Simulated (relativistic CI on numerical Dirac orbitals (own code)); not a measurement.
Radial Dirac CI calculation of Tb8+: levels, rates and radial parameters.

Command:

```sh
python run_levels.py task.json out
```

Input:

```
atom Tb  Z=65  charge=8  electrons=57
nucleus A=159  rms_radius_fm=5.0600
hamiltonian dirac-coulomb  breit=on  qed=on  c_scale=1
orbitals kli  potential=per-configuration
slater_scale 1
correlation none
mixing on
configurations
  [Kr] 4d10 4f7 5s2 5p2
  [Kr] 4d10 4f9 5s 5p
  [Kr] 4d10 4f8 5s2 6s
end
```

Hardware: one thread of Intel Xeon Platinum 8488C, on a shared host. Rates were computed among at most 200 levels.

(1) How large is the problem, and how long does it take?

## Answers

(1) 7605 determinants at the lowest M give 7605 levels; 32 SCF iterations in all; about 21 s of CPU and 0.36 GiB at the peak.
